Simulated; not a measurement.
All-electron atom: Th in [Rn] 5f1.5 6d0.5 7s2 (fractional occupations, a model configuration). Calculated with a radial shooting solver on a logarithmic mesh with Libxc functionals: scalar-relativistic Kohn-Sham, PBE, spin-unpolarised, spherical densities, finite nucleus; Fermi nuclear charge, rms radius 5.7848 fm.

Normalised radial functions P(r) = r R(r), r in bohr:

r              6p       7s
0.002794   0.0096   0.0344
0.004516   0.0203   0.0396
0.007298   0.0410   0.0377
0.01189    0.0778   0.0206
0.01921    0.1262  -0.0158
0.03105    0.1526  -0.0551
0.05018    0.0763  -0.0441
0.08109   -0.1282   0.0457
0.1321    -0.1817   0.0701
0.2135     0.1785  -0.0872
0.345      0.1904  -0.0384
0.5575    -0.4017   0.1714
0.9083    -0.0440  -0.1150
1.468      0.7916  -0.2178
2.372      0.6319   0.2922
3.834      0.1562   0.5549
6.245      0.0101   0.2966
10.09      0.0001   0.0528

6p: eigenvalue -20.635 eV, 4 radial nodes at r = 0.0613, 0.174, 0.404, 0.928 bohr, <r> = 1.93 bohr, 90 % of the charge inside 2.79 bohr. 7s: eigenvalue -3.931 eV, 6 radial nodes at r = 0.0160, 0.0655, 0.168, 0.370, 0.794, 1.86 bohr, <r> = 4.30 bohr, 90 % of the charge inside 6.29 bohr.

The calculation behind this took 0.16 s (wall time) on one thread (processor not recorded).
